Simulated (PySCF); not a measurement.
# Relaxation of singlet HLrO

These are results of PBE0/[Lr Stuttgart RSC 1997 with ECP60, O def2-TZVP, H def2-TZVP], scalar-relativistic core potentials, density fitting, no spin–orbit coupling, PySCF, not measurements. A (50,194) grid was used.

A start displaced from a saddle point along its imaginary mode, of Cs symmetry, held to at least that symmetry:

Coordinates in bohr (charge 0 multiplicity 1):
```
Lr   -0.0018   -0.0005    0.1860
O     0.0158    0.0041   -3.3109
H     0.2195    0.0571    4.1809
```

Task: What does it relax to?

Result: It ends at Cs with Lr–H 1.922 Å, Lr–O 1.827 Å; H–Lr–O 101.6° (after a last refinement on a finer grid). A frequency run shows a minimum.

Task: How much energy is released, and in how many steps?

Result: 105.6 kJ/mol in 13 steps.

No spin–orbit coupling is included, which matters more the heavier the element.

The relaxation took about 2.4 core-minutes on a shared host.
